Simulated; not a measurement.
Re XIV, 62 electrons, occupied as [Kr] 4d10 4f14 5s1 5p1 (not the ground configuration). Calculated with a radial shooting solver on a logarithmic mesh with Libxc functionals: scalar-relativistic Kohn-Sham, r2SCAN, spin-polarised, spherical densities, finite nucleus; open shells are filled with parallel spins first (spin-orbit coupling, left out, can overturn this in heavy ions); meta-GGA in the generalised Kohn-Sham scheme; Fermi nuclear charge, rms radius 5.3698 fm.

Normalised radial functions P(r) = r R(r), r in bohr:

```
   r/bohr * 4d up (the largest magnitude, 1.55, reaches the edge; | marks zero)
 0.001308                             *
 0.001717                             *
 0.002254                             *
 0.002935                             *
 0.003852                             *
 0.005056                             *
 0.006584                             *
 0.008642                             *
  0.01134                             *
  0.01477                             *
  0.01939                             |*
  0.02545                             | *
  0.03314                             |  *
  0.04349                             |    *
  0.05709                             |       *
  0.07434                             |           *
  0.09758                             |              *
   0.1281                             |               *
   0.1668                             |          *
   0.2189                            *|
   0.2873              *              |
   0.3771   *                         |
   0.4911  *                          |
   0.6446         *                   |
   0.8461                   *         |
    1.102                         *   |
    1.446                            *|
    1.898                             *
    2.472                             *
    3.244                             *
```

4d up: eigenvalue -499.70 eV, 1 radial node at r = 0.215 bohr, <r> = 0.497 bohr, 90 % of the charge inside 0.742 bohr.

Timing: the run behind this took 0.17 s of wall time on one thread (processor not recorded).
